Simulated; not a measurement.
Species: the radium ion Ra42+. Configuration: [Kr] 4d10. Method: scalar-relativistic Kohn-Sham, exchange-only B88, spin-polarised, spherical densities, point nucleus; computed with a radial shooting solver on a logarithmic mesh with Libxc functionals.

Local quantities along the radius. ELF = 1/(1 + alpha^2) is the electron localisation function; alpha = (tau - tau_W)/tau_unif compares the Pauli kinetic energy density with that of the uniform gas (summed over spins); -r V(r) is the screened charge that the Kohn-Sham potential of spin up presents (atomic units); 4 pi r^2 rho is in e/bohr; s = |grad rho|/(2 (3 pi^2)^(1/3) rho^(4/3)) is the reduced gradient. tau is taken from the large components.

r (bohr)	ELF	alpha	-r V(r)	4 pi r^2 rho	s
0.001037	1.000	0.02174	87.50	18.59	0.9177
0.001319	0.999	0.02415	87.34	25.53	0.8213
0.001676	0.999	0.02753	87.14	34.57	0.7477
0.002131	0.999	0.03237	86.89	46.00	0.6941
0.002709	0.998	0.03954	86.57	59.88	0.6581
0.003444	0.997	0.05062	86.18	75.80	0.6383
0.004378	0.995	0.06858	85.68	92.63	0.6340
0.005566	0.990	0.09945	85.07	108.4	0.6452
0.007075	0.976	0.1560	84.32	120.2	0.6709
0.008995	0.934	0.2663	83.41	125.4	0.7072
0.01143	0.809	0.4862	82.30	122.8	0.7381
0.01454	0.563	0.8819	80.97	115.4	0.7205
0.01848	0.362	1.328	79.38	110.6	0.5929
0.02349	0.360	1.334	77.51	117.9	0.3915
0.02986	0.538	0.9266	75.37	139.7	0.2829
0.03796	0.711	0.6369	72.90	164.1	0.3126
0.04826	0.724	0.6176	70.08	170.2	0.4074
0.06135	0.540	0.9231	66.96	152.3	0.4707
0.07799	0.360	1.332	63.58	136.1	0.3605
0.09915	0.497	1.007	60.11	146.9	0.2203
0.126	0.717	0.6286	56.63	157.6	0.3079
0.1602	0.665	0.7100	53.25	123.8	0.5281
0.2037	0.260	1.687	50.10	75.19	0.5608
0.259	0.391	1.248	47.41	69.91	0.1755
0.3292	0.782	0.5280	45.29	76.27	0.3292
0.4185	0.778	0.5347	43.77	47.70	0.7533
0.532	0.468	1.066	42.91	14.15	1.681
0.6763	0.061	3.924	42.48	1.769	4.485
0.8597	0.001	28.86	42.28	0.07876	16.07
1.093	0.000	491.2	42.16	0.0009802	85.74

On this mesh the ELF has minima near r = 0.021, 0.078, 0.23 bohr, which separate the shells, and maxima near 0.043 (0.74), 0.14 (0.74), 0.37 (0.81).

The run behind this took 0.19 s (wall time) on one thread of Arm Neoverse V2. The host was shared with other jobs.
